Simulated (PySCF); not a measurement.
C8H5N5. Atoms are numbered in the order given.

```xyz
18

C     -1.2515     2.4015     0.0000
C      0.1301     2.3941     0.0000
C      0.8085     1.1554     0.0000
N      2.1353     1.0570     0.0000
C      2.6438    -0.1807     0.0000
N      1.9848    -1.3202     0.0000
C      0.6354    -1.2732     0.0000
N     -0.0766    -2.3805     0.0000
C     -1.4187    -2.2915     0.0000
C     -2.1161    -1.1056     0.0000
C     -1.3980     0.1167     0.0000
N     -2.0078     1.2962     0.0000
N      0.0046     0.0031     0.0000
H     -1.7930     3.3540     0.0000
H      0.7322     3.3008     0.0000
H      3.7393    -0.2487     0.0000
H     -1.9595    -3.2444     0.0000
H     -3.2031    -1.0513     0.0000
```

The structure is a stationary point at B3LYP-D3(BJ)/def2-SVP.

These are HF/def2-SVP in PySCF values and carry that method's errors.

ESP charges are fitted to the potential on shells at 1.4 to 2.0 van der Waals radii. Atomic charges (e):

```json
[
 {"atom": "C1", "Löwdin": "0.15", "IAO": "0.13", "ESP fit": "0.66", "meta-Löwdin": "0.15"},
 {"atom": "C2", "Löwdin": "-0.15", "IAO": "-0.30", "ESP fit": "-1.13", "meta-Löwdin": "-0.25"},
 {"atom": "C3", "Löwdin": "0.19", "IAO": "0.37", "ESP fit": "1.41", "meta-Löwdin": "0.34"},
 {"atom": "N4", "Löwdin": "-0.25", "IAO": "-0.46", "ESP fit": "-1.00", "meta-Löwdin": "-0.43"},
 {"atom": "C5", "Löwdin": "0.19", "IAO": "0.27", "ESP fit": "0.78", "meta-Löwdin": "0.27"},
 {"atom": "N6", "Löwdin": "-0.23", "IAO": "-0.43", "ESP fit": "-1.01", "meta-Löwdin": "-0.40"},
 {"atom": "C7", "Löwdin": "0.20", "IAO": "0.46", "ESP fit": "1.46", "meta-Löwdin": "0.42"},
 {"atom": "N8", "Löwdin": "-0.21", "IAO": "-0.41", "ESP fit": "-0.94", "meta-Löwdin": "-0.38"},
 {"atom": "C9", "Löwdin": "0.14", "IAO": "0.11", "ESP fit": "0.63", "meta-Löwdin": "0.14"},
 {"atom": "C10", "Löwdin": "-0.15", "IAO": "-0.29", "ESP fit": "-1.09", "meta-Löwdin": "-0.24"},
 {"atom": "C11", "Löwdin": "0.18", "IAO": "0.35", "ESP fit": "1.37", "meta-Löwdin": "0.33"},
 {"atom": "N12", "Löwdin": "-0.22", "IAO": "-0.42", "ESP fit": "-0.94", "meta-Löwdin": "-0.40"},
 {"atom": "N13", "Löwdin": "-0.03", "IAO": "-0.18", "ESP fit": "-1.12", "meta-Löwdin": "-0.14"},
 {"atom": "H14", "Löwdin": "0.04", "IAO": "0.16", "ESP fit": "0.09", "meta-Löwdin": "0.12"},
 {"atom": "H15", "Löwdin": "0.05", "IAO": "0.16", "ESP fit": "0.33", "meta-Löwdin": "0.12"},
 {"atom": "H16", "Löwdin": "0.03", "IAO": "0.16", "ESP fit": "0.08", "meta-Löwdin": "0.12"},
 {"atom": "H17", "Löwdin": "0.04", "IAO": "0.16", "ESP fit": "0.10", "meta-Löwdin": "0.12"},
 {"atom": "H18", "Löwdin": "0.05", "IAO": "0.16", "ESP fit": "0.32", "meta-Löwdin": "0.12"}
]
```

Computed Mayer and Wiberg (Löwdin basis) orders of the bonds:
| bond | Mayer | Wiberg |
|---|---|---|
| C1–C2 | 1.46 | 1.54 |
| C2–C3 | 1.29 | 1.31 |
| C3–N4 | 1.51 | 1.55 |
| N4–C5 | 1.36 | 1.52 |
| C5–N6 | 1.52 | 1.68 |
| N6–C7 | 1.35 | 1.43 |
| C7–N8 | 1.58 | 1.64 |
| N8–C9 | 1.33 | 1.46 |
| C9–C10 | 1.51 | 1.58 |
| C10–C11 | 1.25 | 1.28 |
| C1–N12 | 1.37 | 1.50 |
| C11–N12 | 1.55 | 1.58 |
| C3–N13 | 0.99 | 1.18 |
| C7–N13 | 0.95 | 1.14 |
| C11–N13 | 0.99 | 1.18 |
| C1–H14 | 0.99 | 0.94 |
| C2–H15 | 0.99 | 0.93 |
| C5–H16 | 0.99 | 0.94 |
| C9–H17 | 0.99 | 0.94 |
| C10–H18 | 0.99 | 0.93 |
